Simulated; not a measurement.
`C[C@H]1O[C@@H]1[SbH2]` + H₂Te → `[SbH2][TeH]` + `CC1CO1`  (ligand exchange at the Sb–C bond)

Gas-phase electronic energies from the program, PBE0-D4/def2-TZVP geometries. CBS: MP2 limit from def2 TZ/QZ plus the TZ coupled-cluster correction, frozen cores. Elements past krypton have def2 core potentials. For Sb, Te outer-core shells are correlated without core-valence functions, which leaves a few kJ/mol of doubt a bond.

```
                species  HF/CBS(def2) energy (Eh)
`C[C@H]1O[C@@H]1[SbH2]`                -431.81636
                   H₂Te                -268.15590
          `[SbH2][TeH]`                -508.02125
               `CC1CO1`                -191.99909
```

Task: Work out ΔE.

Result: ΔE = (-508.02125) + (-191.99909) − (-431.81636) − (-268.15590) = -0.04808 Eh = -126.2 kJ/mol. CCSD(T)/CBS gives -109.5 kJ/mol.

Largest T1 diagnostic among the species: 0.013.

From PBE to PBE0 (25 % exact exchange), in def2-TZVPP and without D4, ΔE moves by −5.1 kJ/mol. The D4 term adds +3.8 kJ/mol with B3LYP and +2.3 kJ/mol with PBE0; it sums over pairs of atoms, weighted by their polarisabilities, and B3LYP, whose exchange is more repulsive, gets the larger term.

B3LYP here is the variant with VWN-RPA as its local correlation; programs differ in this.

Wall-clock times of runs on species here (3 to 12 atoms): PBE0-D4/def2-TZVPP single point (4 runs), 0.25 to 4.4 s each; CCSD(T)/def2-TZVPP single point (4 runs), 0.75 s to 6.9 min each. They ran on 2 to 4 threads of Arm Neoverse V2 (where recorded). Some hosts were shared, and the program was a development build.
